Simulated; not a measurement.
A geometry optimisation was started from the structure below. C2H7ClSi (intended: SMILES CC[SiH2]Cl), torsions set: C1-C2-Si3-Cl4 = -60 deg, H5-C1-C2-Si3 = 60 deg.

```xyz
11

C     -1.2142    -0.6673    -0.1411
C     -0.3841     0.6047    -0.2545
Si     1.4121     0.2789     0.1701
Cl     1.5629    -0.4365     2.1328
H     -1.1700    -1.0670     0.8946
H     -2.2728    -0.4414    -0.3883
H     -0.8427    -1.4375    -0.8501
H     -0.4437     0.9989    -1.2908
H     -0.7825     1.3705     0.4437
H      2.1821     1.5247     0.0384
H      1.9530    -0.7279    -0.7549
```
Charge 0, spin multiplicity 1.

Level of theory: PBE0/def2-TZVP, restricted.

After 7 energy evaluations the energy has fallen by 1.70 kcal/mol and the intended bonds are there. The end point (C1): minimum. The set torsions now read -61, 61°.

Final geometry:
```xyz
11

C     -1.2531    -0.6717    -0.1486
C     -0.3821     0.5779    -0.2374
Si     1.4184     0.2964     0.1582
Cl     1.6177    -0.3937     2.0941
H     -1.2384    -1.0936     0.8587
H     -2.2929    -0.4490    -0.3993
H     -0.9080    -1.4492    -0.8349
H     -0.4161     1.0027    -1.2486
H     -0.7561     1.3600     0.4319
H      2.1989     1.5543     0.0569
H      2.0118    -0.7339    -0.7310
```

Bonds are judged by distance (1.2 times the sum of covalent radii, 1.32 for bridging hydrogen, 1.5 where pieces are held stiffly; atoms across a flat four-ring of two O, N, S or halogen bridges, and doubly bridged s-block atoms, are not joined).
